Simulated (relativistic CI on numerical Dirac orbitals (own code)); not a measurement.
Sensitivity of the levels of Og47+ to α and to the nuclear radius

These numbers are calculated, not measured: Dirac-Coulomb-Breit CI, separate exchange-only KLI orbitals for each configuration, derivatives by finite differences, unscaled Slater integrals, QED left out (own radial code, finite nucleus).

CI space (outside the closed core [Kr] 4d10 4f14): 5s2.5p6.5d3, 5s2.5p6.5d2.5f, 5s2.5p5.5d4, 5s2.5p6.5d.5f2, 5s2.5p6.5d2.6s, 5s.5p6.5d4, 5s2.5p6.5d.5f.6s, 5s2.5p6.5d.6s2. Levels of other configurations are missing.

With x = (α/α₀)² − 1 an excitation energy changes as ω = ω₀ + qx; K = 2q/ω₀ is the relative enhancement. Terms are leading LS components, so labels can repeat. The field-shift factor is F = δν/δ⟨r²⟩ for the transition from the lowest level.

Lowest level 5s2.5p6.5d3 2D_3/2.

| Level | ω₀ (cm⁻¹) | q (cm⁻¹) | F (GHz/fm²) |
| --- | --- | --- | --- |
| 5s2.5p6.5d3 4F_5/2 | 423243 | 458400 | 284 |
| 5s2.5p6.5d3 4P_3/2 | 438238 | 457000 | 285 |
| 5s2.5p6.5d3 4P_1/2 | 455043 | 457300 | 287 |
| 5s2.5p6.5d3 2H_9/2 | 457552 | 456300 | 291 |
| 5s2.5p6.5d3 2G_7/2 | 457766 | 459100 | 288 |
| 5s2.5p6.5d3 2D_5/2 | 527962 | 463200 | 296 |
| 5s2.5p6.5d3 4F_7/2 | 872601 | 915700 | 574 |
| 5s2.5p6.5d3 4F_9/2 | 890840 | 916900 | 579 |
| 5s2.5p6.5d3 4P_3/2 | 899140 | 917100 | 573 |
| 5s2.5p6.5d3 2P_1/2 | 908582 | 916200 | 585 |
| 5s2.5p6.5d3 4P_5/2 | 909758 | 915800 | 565 |
| 5s2.5p6.5d3 2H_11/2 | 921073 | 915400 | 586 |
| 5s2.5p6.5d3 2F_7/2 | 942240 | 915400 | 580 |

At this charge energies of transitions that change n are usually good to better than 1 %, and those within a shell (Δn = 0) to a few per cent.

(1) Which transition from the lowest level has the largest |K|?

Answers

(1) 5s2.5p6.5d3 4F_5/2 at 423243 cm⁻¹, K = 2.17.
